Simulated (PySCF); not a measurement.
PySCF input for Al(Me)(SH)2 (CH5AlS2), SMILES [CH3][Al]([SH])[SH], PBE/def2-TZVP. Geometry optimised at B3LYP-D3(BJ)/def2-SVP. The structure was generated by enumeration; whether it is a known compound was not checked. The values are those of a single conformer.

```python
import numpy as np
from pyscf import gto, scf, dft, lo
from pyscf.data import radii
from pyscf.prop.polarizability import rks as pol

mol = gto.M(
    atom='''
    Al    0.35878973   -0.06891898   -0.02403546
    C     2.25599876   -0.48204383   -0.15771055
    H     2.39888042   -1.56201283   -0.33598663
    H     2.79447215   -0.22952040    0.77025245
    H     2.73488481    0.05542917   -0.99212607
    S    -0.64868168   -0.24352051    1.92285277
    H    -1.88087524    0.09597237    1.47890916
    S    -0.74489722    0.54139784   -1.82531772
    H    -1.95035865    0.66230428   -1.22288560
    ''',
    basis='def2-TZVP',
    charge=0,
    spin=0,
    max_memory=1600,
    verbose=4,
)
mf = dft.RKS(mol, xc='pbe').density_fit(auxbasis='def2-universal-jkfit')
mf.grids.level = 3
mf.conv_tol = 1e-10
mf.max_cycle = 100
mf.kernel()
mf.analyze()

# [left out here: the lines that compute and print the populations, bond orders and multipoles]
```

Output:

```
PySCF version 2.14.0

[INPUT] verbose = 4
[INPUT] num. atoms = 9
[INPUT] num. electrons = 56
[INPUT] charge = 0
[INPUT] spin (= nelec alpha-beta = 2S) = 0
[INPUT] symmetry False subgroup None
[INPUT] Mole.unit = angstrom
[INPUT] Symbol           X                Y                Z      unit          X                Y                Z       unit  Magmom
[INPUT]  1 Al     0.358789730000  -0.068918980000  -0.024035460000 AA    0.678014326007  -0.130237996984  -0.045420436678 Bohr   0.0
[INPUT]  2 C      2.255998760000  -0.482043830000  -0.157710550000 AA    4.263219793758  -0.910930818736  -0.298029746455 Bohr   0.0
[INPUT]  3 H      2.398880420000  -1.562012830000  -0.335986630000 AA    4.533226999382  -2.951776451757  -0.634922712216 Bohr   0.0
[INPUT]  4 H      2.794472150000  -0.229520400000   0.770252450000 AA    5.280787026224  -0.433730696001   1.455566177275 Bohr   0.0
[INPUT]  5 H      2.734884810000   0.055429170000  -0.992126070000 AA    5.168183273133   0.104745950612  -1.874846553341 Bohr   0.0
[INPUT]  6 S     -0.648681680000  -0.243520510000   1.922852770000 AA   -1.225830717223  -0.460187069614   3.633665113161 Bohr   0.0
[INPUT]  7 H     -1.880875240000   0.095972370000   1.478909160000 AA   -3.554339078076   0.181361494825   2.794733275511 Bohr   0.0
[INPUT]  8 S     -0.744897220000   0.541397840000  -1.825317720000 AA   -1.407651736750   1.023093642031  -3.449350581116 Bohr   0.0
[INPUT]  9 H     -1.950358650000   0.662304280000  -1.222885600000 AA   -3.685643693176   1.251573700327  -2.310918865674 Bohr   0.0

nuclear repulsion = 239.956242825539
number of shells = 70
number of NR pGTOs = 275
number of NR cGTOs = 172
basis = def2-TZVP
ecp = {}


[settings echo left out]
init E= -1079.53079553338
  HOMO = -0.290507470528147  LUMO = -0.0745904380790792  gap/eV = 5.87540
cycle= 1 E= -1079.44030864459  delta_E= 0.0905  |g|= 0.59  |ddm|= 2.35
  HOMO = -0.183883590672177  LUMO = -0.0299995988538982  gap/eV = 4.18740
cycle= 2 E= -1079.2956221144  delta_E= 0.145  |g|= 0.916  |ddm|= 1.34
  HOMO = -0.222570988869841  LUMO = -0.0443677235619282  gap/eV = 4.84916
cycle= 3 E= -1079.53549383427  delta_E= -0.24  |g|= 0.0892  |ddm|= 0.855
  HOMO = -0.236115054513559  LUMO = -0.0507958415899924  gap/eV = 5.04279
cycle= 4 E= -1079.5375482644  delta_E= -0.00205  |g|= 0.0421  |ddm|= 0.122
  HOMO = -0.231810339661864  LUMO = -0.0488980629568652  gap/eV = 4.97730
cycle= 5 E= -1079.53800258156  delta_E= -0.000454  |g|= 0.00418  |ddm|= 0.0384
  HOMO = -0.232074602276039  LUMO = -0.0488448029442042  gap/eV = 4.98594
cycle= 6 E= -1079.53800258754  delta_E= -5.98e-09  |g|= 0.00324  |ddm|= 0.00566
  HOMO = -0.231961433316063  LUMO = -0.0489825632594721  gap/eV = 4.97911
cycle= 7 E= -1079.53800600572  delta_E= -3.42e-06  |g|= 0.000378  |ddm|= 0.00312
  HOMO = -0.231948340639206  LUMO = -0.0489553094458454  gap/eV = 4.97949
cycle= 8 E= -1079.53800603092  delta_E= -2.52e-08  |g|= 0.000147  |ddm|= 0.000417
  HOMO = -0.231958118156097  LUMO = -0.0489673005051664  gap/eV = 4.97943
cycle= 9 E= -1079.53800603654  delta_E= -5.62e-09  |g|= 5.94e-05  |ddm|= 0.000188
  HOMO = -0.231959256544405  LUMO = -0.048965948292816  gap/eV = 4.97950
cycle= 10 E= -1079.53800603775  delta_E= -1.21e-09  |g|= 2.88e-06  |ddm|= 5.38e-05
  HOMO = -0.231958944723014  LUMO = -0.0489657069811504  gap/eV = 4.97950
cycle= 11 E= -1079.53800603776  delta_E= -2.27e-12  |g|= 1.62e-06  |ddm|= 4.67e-06
  HOMO = -0.23195900779549  LUMO = -0.0489658637573076  gap/eV = 4.97950
Extra cycle  E= -1079.53800603776  delta_E= 1.36e-12  |g|= 1.79e-06  |ddm|= 3.22e-06
converged SCF energy = -1079.53800603776
**** SCF Summaries ****
Total Energy =                       -1079.538006037755167
Nuclear Repulsion Energy =             239.956242825539334
One-electron Energy =                -1970.315506770471302
Two-electron Energy =                  650.821257907176687
Two-electron Coulomb Energy =          727.630001144800417
DFT Exchange-Correlation Energy =      -76.808743237623673
HOMO-LUMO gap [eV] =                     4.979497081436435
**** MO energy ****
MO #1   energy= -88.0390106056796  occ= 2
MO #2   energy= -88.0389344439237  occ= 2
MO #3   energy= -55.3849772941589  occ= 2
MO #4   energy= -9.87226152530856  occ= 2
MO #5   energy= -7.6670977811808   occ= 2
MO #6   energy= -7.66702199770901  occ= 2
MO #7   energy= -5.68812426331927  occ= 2
MO #8   energy= -5.68805017095683  occ= 2
MO #9   energy= -5.68353514286729  occ= 2
MO #10  energy= -5.68345928855121  occ= 2
MO #11  energy= -5.68079128140034  occ= 2
MO #12  energy= -5.68071373173324  occ= 2
MO #13  energy= -3.9445409258962   occ= 2
MO #14  energy= -2.55110986301877  occ= 2
MO #15  energy= -2.54544374093149  occ= 2
MO #16  energy= -2.54265858975171  occ= 2
MO #17  energy= -0.662034992906225 occ= 2
MO #18  energy= -0.649463254872398 occ= 2
MO #19  energy= -0.621070883871244 occ= 2
MO #20  energy= -0.391734949662916 occ= 2
MO #21  energy= -0.376445394986313 occ= 2
MO #22  energy= -0.360259649184843 occ= 2
[...]
MO #170 energy= 18.4642045087305   occ= 0
MO #171 energy= 18.5769763213628   occ= 0
MO #172 energy= 21.8786566663834   occ= 0
 ** Mulliken pop on meta-lowdin orthogonal AOs  **
 ** Mulliken pop  **
pop of  0 Al 1s           1.99997
pop of  0 Al 2s           1.99944
pop of  0 Al 3s           0.86202
pop of  0 Al 4s           0.00629
pop of  0 Al 5s           0.00022
pop of  0 Al 2px          1.99974
pop of  0 Al 2py          1.99968
pop of  0 Al 2pz          1.99971
pop of  0 Al 3px          0.53667
pop of  0 Al 3py          0.37500
pop of  0 Al 3pz          0.49849
pop of  0 Al 4px          0.00691
pop of  0 Al 4py          0.00221
pop of  0 Al 4pz          0.01275
pop of  0 Al 5px          0.00055
pop of  0 Al 5py          0.00025
pop of  0 Al 5pz          0.00117
pop of  0 Al 6px          0.00025
pop of  0 Al 6py          0.00009
pop of  0 Al 6pz          0.00023
pop of  0 Al 3dxy         0.00514
pop of  0 Al 3dyz         0.00947
pop of  0 Al 3dz^2        0.00531
pop of  0 Al 3dxz         0.00536
pop of  0 Al 3dx2-y2      0.00384
pop of  0 Al 4dxy         0.00043
pop of  0 Al 4dyz         0.00047
pop of  0 Al 4dz^2        0.00223
pop of  0 Al 4dxz         0.00219
pop of  0 Al 4dx2-y2      0.00048
pop of  0 Al 4f-3         0.00059
pop of  0 Al 4f-2         0.00042
pop of  0 Al 4f-1         0.00042
pop of  0 Al 4f+0         0.00036
pop of  0 Al 4f+1         0.00118
pop of  0 Al 4f+2         0.00041
pop of  0 Al 4f+3         0.00059
pop of  1 C 1s            1.99985
pop of  1 C 2s            1.08833
pop of  1 C 3s            0.00115
pop of  1 C 4s            0.00265
pop of  1 C 5s            0.00022
pop of  1 C 2px           1.27294
pop of  1 C 2py           1.13778
pop of  1 C 2pz           1.13351
pop of  1 C 3px           0.00199
pop of  1 C 3py           0.00094
pop of  1 C 3pz           0.00127
pop of  1 C 4px           0.00017
pop of  1 C 4py           0.00011
pop of  1 C 4pz           0.00038
pop of  1 C 3dxy          0.00011
pop of  1 C 3dyz          0.00062
pop of  1 C 3dz^2         0.00075
pop of  1 C 3dxz          0.00024
pop of  1 C 3dx2-y2       0.00058
pop of  1 C 4dxy          0.00034
pop of  1 C 4dyz          0.00008
pop of  1 C 4dz^2         0.00009
pop of  1 C 4dxz          0.00048
pop of  1 C 4dx2-y2       0.00024
pop of  1 C 4f-3          0.00039
pop of  1 C 4f-2          0.00003
pop of  1 C 4f-1          0.00046
pop of  1 C 4f+0          0.00005
pop of  1 C 4f+1          0.00063
pop of  1 C 4f+2          0.00014
pop of  1 C 4f+3          0.00018
pop of  2 H 1s            0.85268
pop of  2 H 2s            0.00355
pop of  2 H 3s            0.00224
pop of  2 H 2px           0.00026
pop of  2 H 2py           0.00046
pop of  2 H 2pz           0.00006
pop of  3 H 1s            0.85466
pop of  3 H 2s            0.00364
pop of  3 H 3s            0.00228
pop of  3 H 2px           0.00031
pop of  3 H 2py           0.00008
pop of  3 H 2pz           0.00036
pop of  4 H 1s            0.85491
pop of  4 H 2s            0.00365
pop of  4 H 3s            0.00228
pop of  4 H 2px           0.00028
pop of  4 H 2py           0.00017
pop of  4 H 2pz           0.00029
pop of  5 S 1s            1.99999
pop of  5 S 2s            1.99962
pop of  5 S 3s            1.70047
pop of  5 S 4s            0.00172
pop of  5 S 5s            0.00021
pop of  5 S 2px           1.99981
pop of  5 S 2py           1.99986
pop of  5 S 2pz           1.99985
pop of  5 S 3px           1.19487
pop of  5 S 3py           1.78630
pop of  5 S 3pz           1.60812
pop of  5 S 4px           0.00866
pop of  5 S 4py           0.00135
pop of  5 S 4pz           0.00070
pop of  5 S 5px           0.00028
pop of  5 S 5py           0.00025
pop of  5 S 5pz           0.00045
pop of  5 S 6px           0.00017
pop of  5 S 6py           0.00012
pop of  5 S 6pz           0.00009
pop of  5 S 3dxy          0.00160
pop of  5 S 3dyz          0.00507
pop of  5 S 3dz^2         0.00720
pop of  5 S 3dxz          0.00728
pop of  5 S 3dx2-y2       0.00374
pop of  5 S 4dxy          0.00011
pop of  5 S 4dyz          0.00033
pop of  5 S 4dz^2         0.00078
pop of  5 S 4dxz          0.00014
pop of  5 S 4dx2-y2       0.00036
pop of  5 S 4f-3          0.00034
pop of  5 S 4f-2          0.00010
pop of  5 S 4f-1          0.00014
pop of  5 S 4f+0          0.00006
pop of  5 S 4f+1          0.00034
pop of  5 S 4f+2          0.00044
pop of  5 S 4f+3          0.00025
pop of  6 H 1s            0.87133
pop of  6 H 2s            0.00666
pop of  6 H 3s            0.00136
pop of  6 H 2px           0.00297
pop of  6 H 2py           0.00108
pop of  6 H 2pz           0.00091
pop of  7 S 1s            1.99999
pop of  7 S 2s            1.99962
pop of  7 S 3s            1.70048
pop of  7 S 4s            0.00172
pop of  7 S 5s            0.00021
pop of  7 S 2px           1.99981
pop of  7 S 2py           1.99987
pop of  7 S 2pz           1.99984
pop of  7 S 3px           1.20036
pop of  7 S 3py           1.79278
pop of  7 S 3pz           1.59583
pop of  7 S 4px           0.00865
pop of  7 S 4py           0.00133
pop of  7 S 4pz           0.00073
pop of  7 S 5px           0.00029
pop of  7 S 5py           0.00026
pop of  7 S 5pz           0.00044
pop of  7 S 6px           0.00017
pop of  7 S 6py           0.00012
pop of  7 S 6pz           0.00009
pop of  7 S 3dxy          0.00046
pop of  7 S 3dyz          0.00547
pop of  7 S 3dz^2         0.00599
pop of  7 S 3dxz          0.00917
pop of  7 S 3dx2-y2       0.00380
pop of  7 S 4dxy          0.00009
pop of  7 S 4dyz          0.00037
pop of  7 S 4dz^2         0.00068
pop of  7 S 4dxz          0.00020
pop of  7 S 4dx2-y2       0.00037
pop of  7 S 4f-3          0.00024
pop of  7 S 4f-2          0.00017
pop of  7 S 4f-1          0.00019
pop of  7 S 4f+0          0.00005
pop of  7 S 4f+1          0.00014
pop of  7 S 4f+2          0.00054
pop of  7 S 4f+3          0.00033
pop of  8 H 1s            0.87132
pop of  8 H 2s            0.00666
pop of  8 H 3s            0.00136
pop of  8 H 2px           0.00287
pop of  8 H 2py           0.00092
pop of  8 H 2pz           0.00116
 [note: PySCF takes these on meta-Lowdin orbitals]
 ** Mulliken atomic charges  **
charge of    0Al =      0.65952
charge of    1C =     -0.64674
charge of    2H =      0.14075
charge of    3H =      0.13866
charge of    4H =      0.13841
charge of    5S =     -0.33116
charge of    6H =      0.11570
charge of    7S =     -0.33084
charge of    8H =      0.11569
Dipole moment(X, Y, Z, Debye):  0.02235, -0.03693, -0.00884
Mulliken charges [ 0.4498 -0.5705  0.1438  0.1463  0.1466 -0.3106  0.1522 -0.3098  0.1522] spin [0. 0. 0. 0. 0. 0. 0. 0. 0.]
lowdin charges [-0.4446 -0.5     0.1468  0.1446  0.1443  0.1852  0.0691  0.1855  0.0691] spin [0. 0. 0. 0. 0. 0. 0. 0. 0.]
meta_lowdin charges [ 0.6595 -0.6467  0.1408  0.1387  0.1384 -0.3312  0.1157 -0.3308  0.1157] spin [0. 0. 0. 0. 0. 0. 0. 0. 0.]
IAO charges [ 0.7928 -0.8078  0.1687  0.1668  0.1666 -0.3535  0.1098 -0.3532  0.1098] spin [0. 0. 0. 0. 0. 0. 0. 0. 0.]
bond order Al1-C2: Mayer 1.009, Wiberg (Lowdin) 1.214
bond order Al1-H3: Mayer 0.028, Wiberg (Lowdin) 0.118
bond order C2-H3: Mayer 0.933, Wiberg (Lowdin) 0.880
bond order Al1-H4: Mayer 0.020, Wiberg (Lowdin) 0.114
bond order C2-H4: Mayer 0.938, Wiberg (Lowdin) 0.884
bond order Al1-H5: Mayer 0.019, Wiberg (Lowdin) 0.114
bond order C2-H5: Mayer 0.938, Wiberg (Lowdin) 0.884
bond order Al1-S6: Mayer 1.215, Wiberg (Lowdin) 1.783
bond order Al1-H7: Mayer 0.022, Wiberg (Lowdin) 0.122
bond order S6-H7: Mayer 0.932, Wiberg (Lowdin) 0.983
bond order Al1-S8: Mayer 1.214, Wiberg (Lowdin) 1.783
bond order Al1-H9: Mayer 0.022, Wiberg (Lowdin) 0.122
bond order S8-H9: Mayer 0.932, Wiberg (Lowdin) 0.983
dipole / D [ 0.0223 -0.0369 -0.0088] traceless quadrupole (Buckingham) / D A [[ 8.6585 -1.5154 -0.7655]
 [-1.5154  0.2083  2.0292]
 [-0.7655  2.0292 -8.8668]]
ESP charges [ 0.3896 -0.0671  0.0184  0.0234  0.0263 -0.3639  0.1689 -0.3647  0.1691]
Isotropic polarizability 79.8894012805
Polarizability anisotropy 26.2611610826
 [note: both in bohr^3. This anisotropy is taken from the diagonal elements only, so it depends on the axes; the off-diagonal elements (xy -5.26, xz -0.79, yz -6.32) make the rotation-invariant anisotropy larger]
```

The calculation finished and met its thresholds.
